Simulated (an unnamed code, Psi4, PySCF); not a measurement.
System: tert-butylsilane, C₄H₁₂Si, net charge 0, singlet state. SMILES: CC(C)(C)[SiH3]
Geometry: optimised at B3LYP-D3(BJ)/def2-TZVP (unnamed code).

Property: vertical triplet-singlet gap, E(triplet) - E(singlet), in eV. Set-up: spin-orbit terms left out; non-relativistic; no dispersion term unless named; six Cartesian d functions in 6-31G* and its kin unless marked 5d; valence correlation only; open shells spin-unrestricted; each state is the SCF solution reached for its charge and spin; 6-311+G** with 5d, 6d on Na to Ar in the unnamed code. Ab initio and DFT rows: single points at B3LYP-D3(BJ) geometries (unnamed code). Levels can end on unlike triplets.

| level | program | vertical triplet-singlet gap, E(triplet) - E(singlet) (eV) |
|---|---|---|
| HF/6-31G* | unnamed code | 7.77 |
| HF/6-311+G** | unnamed code | 7.28 |
| PBE/6-311+G** | unnamed code | 6.39 |
| B3LYP/3-21G | unnamed code | 7.59 |
| B3LYP/6-31G* | unnamed code | 7.30 |
| B3LYP/6-311+G** | unnamed code | 6.79 |
| M06-2X/6-31G* (5d) | PySCF | 7.47 |
| wB97X-D/6-31G* | Psi4 | 7.58 |
| MP2/6-31G* | unnamed code | 7.91 |
| B3LYP/def2-TZVPD | unnamed code | 6.75 |
| wB97M-V/def2-TZVPD | unnamed code | 7.25 |
| wB97X-V/def2-TZVPD | unnamed code | 7.38 |

No value to compare with is used here. The 9 habitual levels span 6.39 (PBE/6-311+G**) to 7.91 eV (MP2/6-31G*); B3LYP/def2-TZVPD gives 6.75.

The levels are drawn from those run, B3LYP/6-31G* more often than the rest, none by its result; left out are runs that failed, that the program found above a lower state of the same kind, or whose <S^2> lies over 0.5 above the pure value.
